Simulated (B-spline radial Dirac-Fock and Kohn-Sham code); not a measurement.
**X-ray scattering factor of Sr⁺**

System: Sr⁺, [Kr] 5s1, inside a Watson sphere of charge -1 and radius 1.6 Å (a model of the Madelung potential; inside it an electron's potential energy is raised by 9.0 eV).

Input of the calculation (task.json; shells as n, l, electrons):

```json
{"items": [{
  "Z": 38,
  "q": 1,
  "cfg": [[1, 0, 2], [2, 0, 2], [2, 1, 6], [3, 0, 2], [3, 1, 6], [3, 2, 10], [4, 0, 2], [4, 1, 6], [5, 0, 1]],
  "A": 88,
  "rrms": 4.224,
  "watson": [-1, 1.6],
  "do": ["scatter"],
  "s": [0.0, 0.09, 0.11, 0.13, 0.16, 0.19, 0.23, 0.28, 0.34, 0.42, 0.51, 0.62, 0.76, 0.92, 1.12, 1.37, 1.66, 2.03, 2.47, 3.0, 3.66, 4.45, 5.42],
  "pz": [0, 0.1, 0.14, 0.18, 0.25, 0.33, 0.45, 0.61, 0.82, 1.1, 1.5, 2.0, 2.7, 3.7, 5.0, 6.8, 9.2, 12.0, 17.0, 23.0, 31.0],
  "hv_scatter": [1000, 2000, 5000, 8047.8, 17479.3, 20000, 200000, 500000]
}]}
```

Launch: `python xray_run.py task.json out`

Level of theory: configuration-average Dirac-Fock orbitals; a B-spline atomic structure program. f₀ is the Fourier transform of the spherical electron density, S the Waller-Hartree incoherent function, and s = sin θ/λ.

```csv
s (Å⁻¹),f₀,S
0,37.000,0.000
0.09,34.637,2.545
0.11,33.857,3.216
0.13,33.052,3.919
0.16,31.795,5.007
0.19,30.492,6.088
0.23,28.740,7.471
0.28,26.647,9.101
0.34,24.412,10.913
0.42,21.937,13.038
0.51,19.666,15.021
0.62,17.287,17.043
0.76,14.586,19.288
0.92,11.926,21.546
1.12,9.398,23.944
1.37,7.417,26.331
1.66,6.177,28.390
2.03,5.261,30.259
2.47,4.378,31.837
3,3.400,33.170
3.66,2.451,34.244
4.45,1.764,35.006
5.42,1.354,35.565
```

f₀ starts at the number of electrons, 37, and has fallen to half at s ≈ 0.56 Å⁻¹. The sum of ⟨r²⟩ over the electrons is 57.81 bohr².
